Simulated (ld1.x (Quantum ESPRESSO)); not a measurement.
**Pa: one change to a TM potential, before and after**

* Element: Pa
* Generator: ld1.x (Quantum ESPRESSO) 7.5
* Type: norm-conserving Troullier–Martins (Kleinman–Bylander form)
* Functional: PBEsol
* Relativity: scalar-relativistic
* Frozen core: [Rn]
* Valence charge: 5
* Reference configuration: 5f2 6d1 7s2 7p0
* Partial waves: 7s (bound): rc 2.70 bohr; 7p (bound, empty): rc 3.75 bohr; 6d (bound): rc 3.95 bohr; 5f (bound): rc 1.20 bohr
* Local potential: all-electron potential smoothed inside 2.40 bohr (lloc = -2)
* Core correction: Bessel-smoothed model core inside 0.90 bohr

All-electron outer shells of the reference configuration (PBEsol, scalar-relativistic, ld1.x):

```
shell  level (eV)  outermost node (bohr)  outermost maximum (bohr)
   6s      -45.73                   0.80                      1.39
   6p      -22.42                   0.91                      1.65
   7s       -4.19                   1.79                      3.54
   6d       -2.39                   1.10                      2.46
   5f       -2.37                   0.45                      1.11
   7p       -1.14                   2.27                      4.96
```

Change: wave 7s (bound): rc 2.70 bohr becomes 7s (bound): rc 3.82 bohr.

Cutoffs: the cutoffs (Ry, on a coarse ladder) from which the occupation-weighted sum of valence levels, in a spherical-Bessel basis at the reference potential, stays within 10 and 1 mRy of its value at 400 Ry; they do not see the model core or the augmentation charge, which bear on the density cutoff. Errors are all-electron minus pseudo energies relative to the spin-unpolarised reference configuration.

Problem. Predict the effect on cutoff, ghosts and configuration errors.

Solution. The potential gets neither clearly harder nor softer (110 Ry and 140 Ry → 110 Ry and 140 Ry); both files keep a bound ghost (p, s); of the 7 tests that both files solve, the error grows in 2 and shrinks in 1 by more than 15 % and 0.3 meV (median size 31.7 → 43.9 meV).

```tsv
quantity	base	changed
cutoff, loose	110 Ry	110 Ry
cutoff, tight	140 Ry	140 Ry
loose cutoff by channel (10 mRy a level)	s 8 Ry, d 8 Ry, f 110 Ry	s 6 Ry, d 8 Ry, f 110 Ry
bound ghosts	s, p	s, p
error for 5f2 6d1 7s1 7p0, meV [ΔE 6.63 eV]	-15	-13
error for 5f2 6d1 7s0 7p0, meV [ΔE 18.44 eV]	-69	-78
error for 5f2 6d0 7s0 7p0, meV [ΔE 36.29 eV]	-352	-327
error for 5f2 6d2 7s1 7p0, meV [ΔE 1.87 eV]	-16	-19
error for 5f2 6d1 7s1 7p1, meV [ΔE 3.13 eV]	-16	-14
error for 5f2 6d2 7s0 7p0, meV [ΔE 8.03 eV]	-32	-49
error for 5f2 6d0 7s2 7p0, meV [ΔE 5.41 eV]	-65	-44
s: phases at 4.30 bohr within 0.05 rad from the reference energy up to (Ry; the scan ends near 5)	1.3	1.1
p: phases at 4.30 bohr within 0.05 rad from the reference energy up to (Ry; the scan ends near 5)	0.1	0.1
d: phases at 4.30 bohr within 0.05 rad from the reference energy up to (Ry; the scan ends near 5)	1.0	1.0
f: phases at 4.30 bohr within 0.05 rad from the reference energy up to (Ry; the scan ends near 5)	0.7	0.7
```

Changed file: These tests converged, but a pseudo level misses the all-electron one widely, so the file describes the atom poorly there or has found another state: 5f2 6d1 7s0 7p0: empty 7p by 2.7 eV. A true bound ghost makes a file unfit for plane-wave use even where its test errors are small: the radial tests pick states by their node count and pass the ghost by.

Of two timed runs behind this, the shorter took 2.8 s of wall time and the longer 4.1 s, on one thread (processor not recorded).
